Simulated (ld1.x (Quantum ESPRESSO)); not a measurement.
# How hard is this Ge TM semilocal potential?

```
Element                 : Ge (Z = 32)
Generator               : ld1.x (Quantum ESPRESSO) 7.5
Type                    : norm-conserving Troullier–Martins (semilocal form)
Functional              : LDA (PZ)
Relativity              : scalar-relativistic
Frozen core             : [Ne]
Valence charge          : 22
Reference configuration : 3s2 3p6 3d10 4s2 4p2
Partial waves           : 3s (bound): rc 0.80 bohr; 3d (bound): rc 1.15 bohr; 3p (bound): rc 0.70 bohr
Local potential         : the p channel
Core correction         : a·sin(br)/r model core inside 0.60 bohr
```

Occupied shells without a wave of their own: 4p, 4s. They enter only through the test configuration that unscreens the potential, and ld1.x also counts them in the model core charge.

The pseudo-atom Hamiltonian at the reference potential is diagonalised in spherical Bessel functions j_l(qr) that vanish at 20 bohr, with q² up to the cutoff. All-electron valence levels (Ry): 3s -12.3282, 4s -0.8782, 3d -2.1721, 3p -8.4803, 4p -0.2978.

**Question.** How do the lowest levels (Ry) of each channel move with the cutoff, and are there ghosts?

**Answer.**

| cutoff (Ry) | s #1 | s #2 | s #3 | d #1 | p #1 | p #2 | Σ f·Δε (mRy) |
| --- | --- | --- | --- | --- | --- | --- | --- |
| 8 | -9.0324 | -0.4819 | -0.0020 | 0.0579 | -1.8756 | -0.0285 | 69936.4 |
| 18 | -11.5034 | -0.7891 | -0.0257 | 0.0561 | -4.3088 | -0.1073 | 49604.2 |
| 35 | -11.7715 | -0.8802 | -0.0328 | 0.0517 | -6.9626 | -0.2129 | 32708.7 |
| 55 | -11.9390 | -0.8849 | -0.0331 | -0.0945 | -8.0716 | -0.2709 | 24131.6 |
| 90 | -12.2526 | -0.9085 | -0.0348 | -1.3461 | -8.4518 | -0.2972 | 8608.3 |
| 140 | -12.3054 | -0.9170 | -0.0354 | -2.1046 | -8.4648 | -0.2987 | 818.5 |
| 230 | -12.3242 | -0.9178 | -0.0355 | -2.1717 | -8.4794 | -0.2993 | 19.4 |
| 400 | -12.3280 | -0.9183 | -0.0355 | -2.1722 | -8.4804 | -0.2994 | 0.0 |

Result: no extra level below or beside the all-electron valence levels (s, d, p tested); the semilocal form is local in each channel, so this says nothing of the separable form that plane-wave codes build from it; 10 mRy is reached at 260 Ry and 1 mRy at over 300 Ry.

The potential misses its own reference levels by up to 0.5 eV. ld1.x takes every shell without a wave as core, so the model core holds the 4p, 4s electrons as well and exchange and correlation see them twice. This cancels in the reference configuration, but the file is broken for other ones, and its errors say nothing about a proper core correction. Its largest configuration-test error is -2316 meV.

Run time: the run behind this took 2.3 s of wall time on one thread (processor not recorded).
